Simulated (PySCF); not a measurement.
A species of formula C8H9F has this rotational fingerprint, computed with PBE0-D3(BJ)/def2-SVP geometry optimisation, gas phase in PySCF 2.14.0:

```
Rotational constants : A = 3334, B = 1145, C = 966.3 MHz
Dipole components    : |μa| = 0.01 D, |μb| = 1.22 D, |μc| = 0.41 D
Inertial defect      : -69.84 u·Å²
κ                    : -0.85
```

Problem. Which candidate fits, each taken in the one conformer that was computed?
A. `[CH3:1][CH2:2][c:3]1[cH:4][cH:5][cH:6][c:7]([F:8])[cH:9]1` with C1–C2–C3–C4 85°
B. `CC1=C[C@@]2(C=C1)C[C@H]2F`
C. 5-fluoro-m-xylene, `Cc1cc(C)cc(F)c1`
D. `[CH3:1][CH2:2][c:3]1[cH:4][cH:5][c:6]([F:7])[cH:8][cH:9]1` with C1–C2–C3–C4 89°
E. `[F:1][CH2:2][CH2:3][c:4]1[cH:5][cH:6][cH:7][cH:8][cH:9]1` with F1–C2–C3–C4 -179°, C2–C3–C4–C5 87° (PhCH2CH2F)
F. `[CH2:1]=[CH:2][C@@H:3]1[CH:4]=[CH:5][C@@H:6]2[CH2:7][C@:8]12[F:9]` with C1–C2–C3–C4 -121°

Solution. B. It is CC1=C[C@@]2(C=C1)C[C@H]2F, an asymmetric top, point group C1. The candidates at the same level (rigid rotor, commonest isotopes):

| SMILES | A (MHz) | B (MHz) | C (MHz) | μa (D) | μb (D) | μc (D) | Δ (u·Å²) | point group | rotor |
| --- | --- | --- | --- | --- | --- | --- | --- | --- | --- |
| FCCc1ccccc1 | 4457 | 832.6 | 747.1 | 1.65 | 0.01 | 0.25 | -43.98 | – | near-prolate asymmetric top |
| CC1=C[C@@]2(C=C1)C[C@H]2F | 3334 | 1145 | 966.3 | 0.01 | 1.22 | 0.41 | -69.84 | C1 | asymmetric top |
| C=C[C@@H]1C=C[C@@H]2C[C@]12F | 2530 | 1508 | 1145 | 0.32 | 1.20 | 0.56 | -93.32 | C1 | asymmetric top |
| Cc1cc(C)cc(F)c1 | 1760 | 1747 | 886.5 | 1.76 | 0.24 | 0.01 | -6.35 | near C2 | – |
| CCc1ccc(F)cc1 | 4436 | 929.9 | 825.1 | 1.74 | 0.00 | 0.16 | -44.90 | Cs | near-prolate asymmetric top |
| CCc1cccc(F)c1 | 2973 | 1128 | 876.0 | 1.44 | 0.77 | 0.05 | -41.15 | C1 | asymmetric top |

`Cc1cc(C)cc(F)c1` has B 53 % too high; `FCCc1ccccc1` has A 34 % too high; `CCc1ccc(F)cc1` has A 33 % too high; `C=C[C@@H]1C=C[C@@H]2C[C@]12F` has B 32 % too high; `CCc1cccc(F)c1` has A 11 % too low. No structure here is proved a minimum.

Timing: 6 timed runs behind this (PBE0-D3(BJ)/def2-SVP geometry optimisation; inputs of 18 atoms) needed 69 s to 5.1 min of wall time each (median 2.2 min), on one thread of various Arm Neoverse and Intel Xeon processors (where recorded). Some hosts were shared, so the times are rough.
